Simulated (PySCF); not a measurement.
Computed with B3LYP-D3(BJ)/def2-TZVP run with PySCF 2.14.0. Gas-phase values, no solvent. B3LYP has the VWN-RPA correlation part, as in Gaussian. 

Reference species (SMILES): `[SiH2]1CC[SiH2]1` (neutral, multiplicity 1).

HOMO: -7.24 eV
dipole moment: 0.62 D

Changed species: `C(/[SiH3])=[SiH]/C`.

Problem. What does the change do to the HOMO and dipole moment?

Solution. the HOMO rises by 0.92 eV, to -6.32 eV; the dipole moment increases by 1.82 D, to 2.44 D.
